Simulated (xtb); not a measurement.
C8H14Pt, singlet, geometry from GFN2-xTB (such geometries of metal compounds can be far from the true shape); GFN1-xTB in xtb.

xtb was given this input:
```
$ xtb mol.xyz --gfn 1 --acc 1000 --json

# file mol.xyz
23

Pt     0.23665188     0.07965162     0.01883613
C     -1.32198396    -1.60420434     0.38348031
C     -1.30724301    -1.30506731    -1.00612455
C     -1.77317875     0.01982401    -1.16693467
C     -2.02422973     0.56002914     0.11503446
C     -1.76291452    -0.45721237     1.07296765
H     -1.15742121    -2.57858202     0.81840017
H     -1.16058169    -2.02123098    -1.80046326
H     -1.99263019     0.50122224    -2.10810169
H     -2.51441732     1.50049955     0.31654248
H     -1.99379500    -0.40292417     2.12624588
C      1.04055881     1.24735131     1.51785407
H      0.93660734     0.69375328     2.45523805
H      0.44354813     2.16136157     1.57751792
H      2.08619483     1.52599043     1.39779814
C      1.22608262     1.27537804    -1.33756058
H      0.65554629     2.20418710    -1.42720942
H      1.21302328     0.75402307    -2.29894153
H      2.25740630     1.52632325    -1.09548220
C      1.93708907    -1.08479146     0.11594111
H      1.94092812    -1.73377067    -0.76394951
H      1.85853415    -1.70445352     1.01361225
H      2.88312695    -0.54706789     0.15162773
```

It wrote (shortened):

```
   ID    Z sym.   atoms
    1   78 Pt     1
    2    6 C      2-6, 12, 16, 20
    3    1 H      7-11, 13-15, 17-19, 21-23

           -------------------------------------------------
          |                Calculation Setup                |
           -------------------------------------------------

molecular fragmentation (1/2 indicates fragments):
11111111111111111112222
# atoms in fragment 1/2:    19     4
 fragment masses (1/2) :      290.25       15.03
CMA distance (Bohr)    :   4.550
constraining FC (au)   :  0.0500

           -------------------------------------------------
          |                 G F N 1 - x T B                 |
           -------------------------------------------------

          ...................................................
          :                      SETUP                      :
          :.................................................:
          :  # basis functions                  70          :
          :  # atomic orbitals                  69          :
          :  # shells                           47          :
          :  # electrons                        56          :
          :  # halogen bonds                     0          :
          :  max. iterations                   250          :
          :  Hamiltonian                  GFN1-xTB          :
          :  restarted?                      false          :
          :  GBSA solvation                  false          :
          :  PC potential                    false          :
          :  electronic temp.          300.0000000     K    :
          :  accuracy                 1000.0000000          :
          :  -> integral cutoff          0.2000000E+02      :
          :  -> integral neglect         0.1000000E-04      :
          :  -> SCF convergence          0.1000000E-02 Eh   :
          :  -> wf. convergence          0.2000000E-01 e    :
          :  Broyden damping             0.4000000          :
          :  net charge                          0          :
          :  unpaired electrons                  0          :
          ...................................................

 iter      E             dE          RMSdq      gap      omega  full diag
   1    -29.0802573 -0.290803E+02  0.871E+00    3.23       0.0  T
   2    -29.1431471 -0.628898E-01  0.529E+00    3.95       1.0  T
   3    -29.0601320  0.830152E-01  0.184E+00    3.08       1.0  T
   4    -29.1613572 -0.101225E+00  0.356E-01    3.74       1.0  T
   5    -29.1633462 -0.198898E-02  0.105E-01    3.68       1.0  T
   6    -29.1636623 -0.316088E-03  0.211E-02    3.66       1.0  T
   7    -29.1636720 -0.969219E-05  0.556E-03    3.67       3.7  T

   *** convergence criteria satisfied after 7 iterations ***

         :::::::::::::::::::::::::::::::::::::::::::::::::::::
         ::                     SUMMARY                     ::
         :::::::::::::::::::::::::::::::::::::::::::::::::::::
         :: total energy             -28.789446567480 Eh    ::
         :: gradient norm              0.031471269606 Eh/a0 ::
         :: HOMO-LUMO gap              3.670324037352 eV    ::
         ::.................................................::
         :: SCC energy               -29.163671962298 Eh    ::
         :: -> electrostatic           0.003465985838 Eh    ::
         :: repulsion energy           0.386562973599 Eh    ::
         :: dispersion energy         -0.012337578781 Eh    ::
         :: halogen bond corr.         0.000000000000 Eh    ::
         :: add. restraining           0.000000000000 Eh    ::
         :: total charge              -0.000000000000 e     ::
         :::::::::::::::::::::::::::::::::::::::::::::::::::::

           -------------------------------------------------
          |                Property Printout                |
           -------------------------------------------------

    * Orbital Energies and Occupations

         #    Occupation            Energy/Eh            Energy/eV
[...]
             Fermi-level           -0.3441459 Eh           -9.3647 eV

  Mulliken/CM5 charges         n(s)   n(p)   n(d)
     1Pt    0.17853  0.41745   0.712  0.454  8.656
     2C    -0.03245 -0.11077   1.070  2.962  0.000
     3C    -0.04816 -0.12702   1.066  2.982  0.000
     4C    -0.02296 -0.10073   1.073  2.950  0.000
     5C    -0.04816 -0.12702   1.066  2.982  0.000
     6C    -0.03245 -0.11077   1.070  2.962  0.000
     7H     0.03545  0.09088   0.965  0.000  0.000
     8H     0.03530  0.09069   0.965  0.000  0.000
     9H     0.03540  0.09087   0.965  0.000  0.000
    10H     0.03530  0.09069   0.965  0.000  0.000
    11H     0.03545  0.09088   0.965  0.000  0.000
    12C    -0.12125 -0.30910   1.079  3.042  0.000
    13H     0.01991  0.06849   0.980  0.000  0.000
    14H     0.01997  0.06858   0.980  0.000  0.000
    15H     0.02299  0.07242   0.977  0.000  0.000
    16C    -0.11831 -0.30636   1.080  3.039  0.000
    17H     0.02018  0.06877   0.980  0.000  0.000
    18H     0.02018  0.06877   0.980  0.000  0.000
    19H     0.02346  0.07290   0.977  0.000  0.000
    20C    -0.12125 -0.30910   1.079  3.042  0.000
    21H     0.01997  0.06858   0.980  0.000  0.000
    22H     0.01991  0.06849   0.980  0.000  0.000
    23H     0.02299  0.07242   0.977  0.000  0.000

Wiberg/Mayer (AO) data.
largest (>0.10) Wiberg bond orders for each atom

 ---------------------------------------------------------------------------
     #   Z sym  total        # sym  WBO       # sym  WBO       # sym  WBO
 ---------------------------------------------------------------------------
     1  78 Pt   3.566 --    16 C    0.756    20 C    0.755    12 C    0.755
                             5 C    0.282     3 C    0.282     2 C    0.255
                             6 C    0.255     4 C    0.237
     2   6 C    3.986 --     6 C    1.326     3 C    1.257     7 H    0.980
                             1 Pt   0.255
     3   6 C    3.986 --     4 C    1.299     2 C    1.257     8 H    0.979
                             1 Pt   0.282
     4   6 C    3.985 --     3 C    1.299     5 C    1.299     9 H    0.980
                             1 Pt   0.237
     5   6 C    3.986 --     4 C    1.299     6 C    1.257    10 H    0.979
                             1 Pt   0.282
     6   6 C    3.986 --     2 C    1.326     5 C    1.257    11 H    0.980
                             1 Pt   0.255
     7   1 H    0.999 --     2 C    0.980
     8   1 H    0.999 --     3 C    0.979
     9   1 H    0.999 --     4 C    0.980
    10   1 H    0.999 --     5 C    0.979
    11   1 H    0.999 --     6 C    0.980
    12   6 C    3.979 --    15 H    0.992    14 H    0.989    13 H    0.989
                             1 Pt   0.755
    13   1 H    1.007 --    12 C    0.989
    14   1 H    1.007 --    12 C    0.989
    15   1 H    1.007 --    12 C    0.992
    16   6 C    3.979 --    19 H    0.992    17 H    0.989    18 H    0.989
                             1 Pt   0.756
    17   1 H    1.007 --    16 C    0.989
    18   1 H    1.007 --    16 C    0.989
    19   1 H    1.007 --    16 C    0.992
    20   6 C    3.979 --    23 H    0.992    21 H    0.989    22 H    0.989
                             1 Pt   0.755
    21   1 H    1.007 --    20 C    0.989
    22   1 H    1.007 --    20 C    0.989
    23   1 H    1.007 --    20 C    0.992
 ---------------------------------------------------------------------------

Topologies differ in total number of bonds
Writing topology from bond orders to xtbtopo.mol

 dipole moment from electron density (au)
     X       Y       Z
  -0.8885  -0.2999  -0.0692  total (Debye):    2.390

           -------------------------------------------------
          | TOTAL ENERGY              -28.789446567480 Eh   |
          | GRADIENT NORM               0.031471269606 Eh/α |
          | HOMO-LUMO GAP               3.670324037352 eV   |
           -------------------------------------------------

normal termination of xtb
```
